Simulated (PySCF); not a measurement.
How methods differ on the ionisation energy of Bk⁸⁶⁺

Bk⁸⁶⁺ [Ne] 3s1 [3s1/2^1, M_J = 1/2] → Bk⁸⁷⁺ [Ne], as a difference of total energies. All numbers are calculated (PySCF 2.14, the two-component X2C-1e Hamiltonian, in an even-tempered Gaussian basis (17 s from 38 bohr⁻², ratio 2.4; 15 p from 50 bohr⁻², ratio 2.4; 4 d from 160 bohr⁻², ratio 2.6; 4 f from 230 bohr⁻², ratio 2.6)). Correlated levels: 1s2 frozen; the 50 highest virtual spinors dropped. "Screened" scales the spin-orbit matrix elements by Boettger's factors to mimic the two-electron term; Breit and QED terms are absent.

```tsv
method	ionisation energy (eV)
GHF (spin-free)	13931.8
GMP2 (spin-free)	13932.8
GHF (screened spin-orbit)	13928.0
GMP2 (screened spin-orbit)	13928.9
```

Breit and QED terms and the two-electron picture change are absent.

For comparison: 13910 ± 240 eV (theoretical estimate listed by NIST; NIST Atomic Spectra Database, ionization energies).
